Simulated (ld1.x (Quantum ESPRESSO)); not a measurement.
**Ga (Z = 31) PAW: all-electron and pseudo phase curves**

```
Element                 : Ga
Generator               : ld1.x (Quantum ESPRESSO) 7.5
Type                    : PAW
Functional              : PBE
Relativity              : scalar-relativistic
Frozen core             : [Ar]
Valence charge          : 13
Reference configuration : 3d10 4s2 4p1
Partial waves           : 4s (bound): rcut 1.10, rcutus 1.55 bohr; 4s channel at -0.35 Ry: rcut 1.10, rcutus 1.55 bohr; 4p (bound): rcut 2.00, rcutus 2.30 bohr; 4p channel at 3.2 Ry: rcut 2.00, rcutus 2.30 bohr; 3d (bound): rcut 1.15, rcutus 1.45 bohr; 3d channel at 0.05 Ry: rcut 1.15, rcutus 1.45 bohr
Local potential         : all-electron potential smoothed inside 1.65 bohr (lloc = -1)
Core correction         : Bessel-smoothed model core, default radius (core density twice the valence density)
Augmentation charge     : PSQ, inside the norm-conserving radii
```

The phase is arctan(r·u′/u) with u = r·R(r), unwrapped; energies in Ry, scanned from -3 to 5 Ry. A pole is an energy at which the radial function vanishes at the test radius. The pseudo phase is shifted by a multiple of π to meet the all-electron one at the reference energy, and phase errors are pseudo minus all-electron; the curves can meet again beyond the range given. Levels narrower than the energy grid can be missing from the lists of poles. Where the grid stepped over a known ghost or core level, its pole and its step of π were put in at the level’s energy.

| channel | radius (bohr) | reference energy (Ry) | poles, all-electron | poles, pseudo | unbroken range about the reference energy with phases within 0.05 rad | phase error 1 Ry above the reference energy (rad) |
| --- | --- | --- | --- | --- | --- | --- |
| s | 2.52 | -0.66 | 0.66 | -2.65, 0.66 | -2.6 to 4.1 | -0.000 |
| p | 2.52 | -0.19 | 1.80 | 1.80 | the whole range | -0.000 |
| d | 2.52 | -1.41 | -1.36, 3.86 | -1.36, 3.87 | the whole range | +0.000 |

Note: ghost state, extra bound levels that the all-electron valence spectrum of the same l lacks: s at -36.0 eV. A true bound ghost makes a file unfit for plane-wave use.

Phases in the s channel:

```csv
E (Ry),all-electron,pseudo
-3.00,1.280,4.421
-2.76,1.258,4.400
-2.52,1.231,1.231
-2.28,1.196,1.195
-2.04,1.147,1.147
-1.80,1.079,1.078
-1.56,0.970,0.970
-1.32,0.781,0.781
-1.08,0.407,0.407
-0.84,-0.256,-0.256
-0.60,-0.860,-0.860
-0.36,-1.178,-1.178
-0.12,-1.344,-1.344
0.12,-1.444,-1.444
0.36,-1.511,-1.511
0.60,-1.560,-1.560
0.84,-1.600,-1.600
1.08,-1.634,-1.634
1.32,-1.664,-1.664
1.56,-1.694,-1.694
1.80,-1.723,-1.723
2.04,-1.754,-1.754
2.28,-1.788,-1.787
2.52,-1.828,-1.827
2.76,-1.876,-1.874
3.00,-1.938,-1.935
3.24,-2.022,-2.016
3.48,-2.144,-2.135
3.72,-2.337,-2.318
3.96,-2.653,-2.617
4.20,-3.128,-3.072
4.44,-3.622,-3.568
4.68,-3.966,-3.927
4.92,-4.174,-4.147
```

Run time: the calculation behind this needed 1.4 s on one thread (processor not recorded).
